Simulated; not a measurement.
The numbers below are computed, except where a source is named.
All-electron atom: Ru IV in [Kr] 4d5.

Level of theory: scalar-relativistic Kohn-Sham, TASK exchange with Perdew-Wang LDA correlation, spin-polarised, spherical densities, finite nucleus; open shells are filled with parallel spins first (spin-orbit coupling, left out, can overturn this in heavy ions); meta-GGA in the generalised Kohn-Sham scheme; Fermi nuclear charge, rms radius 4.4809 fm (a radial shooting solver on a logarithmic mesh with Libxc functionals).

Energy parts (eV):
total: -123225.986
kinetic: 127405.554
electron-nucleus: -295862.593
Hartree: 48821.858
exchange-correlation: -3590.804

Orbitals (lengths in bohr, moments of r in powers of bohr; <r^-3> diverges for s and p1/2; r(max) is where P^2 peaks):
| orbital | occ. | eigenvalue (eV) | <r^-3> | r(max) | <r^2> |
|---|---|---|---|---|---|
| 1s down | 1 | -22020.08 | - | 0.02172 | 0.001513 |
| 1s up | 1 | -22020.03 | - | 0.02172 | 0.001513 |
| 2s up | 1 | -3214.129 | - | 0.1230 | 0.02508 |
| 2s down | 1 | -3212.868 | - | 0.1230 | 0.02508 |
| 2p up | 3 | -2881.052 | 2997 | 0.09827 | 0.01974 |
| 2p down | 3 | -2880.121 | 2998 | 0.09825 | 0.01973 |
| 3s up | 1 | -601.3059 | - | 0.3617 | 0.1858 |
| 3s down | 1 | -600.7990 | - | 0.3619 | 0.1859 |
| 3p up | 3 | -491.1668 | 519.3 | 0.3548 | 0.1889 |
| 3p down | 3 | -490.5536 | 518.4 | 0.3550 | 0.1888 |
| 3d up | 5 | -313.4901 | 69.52 | 0.3011 | 0.1768 |
| 3d down | 5 | -312.3849 | 69.45 | 0.3015 | 0.1764 |
| 4s up | 1 | -116.0897 | - | 0.9185 | 1.181 |
| 4s down | 1 | -111.0227 | - | 0.9129 | 1.162 |
| 4p up | 3 | -84.9592 | 80.00 | 0.9842 | 1.427 |
| 4p down | 3 | -79.3276 | 83.08 | 0.9766 | 1.394 |
| 4d up | 5 | -39.5141 | 7.024 | 1.169 | 2.305 |

The highest occupied level is 4d up at -39.514 eV. The spin density at the nucleus is -6.041 e/bohr^3 (1s 0.112, 2s -2.347, 3s 1.607, 4s -5.413). Summed over all electrons, <r^2> = 25.77 bohr^2, which gives a Langevin (diamagnetic) susceptibility term of -20.4 x 10^-6 cm^3/mol. For comparison, the ionisation energy in NIST's Atomic Spectra Database is 45 eV (theoretical). In exact Kohn-Sham theory the highest level is minus the ionisation energy, but local and semilocal functionals leave it too shallow, through self-interaction and a potential that decays too fast; potentials with the right tail come closer. The density falls to 0.001 e/bohr^3 at r = 3.13 bohr.

Empty levels of this run are not shown, since the potential may be unsettled where no density lies.

Timing: the run behind this took 0.3 s of wall time on one thread (processor not recorded).
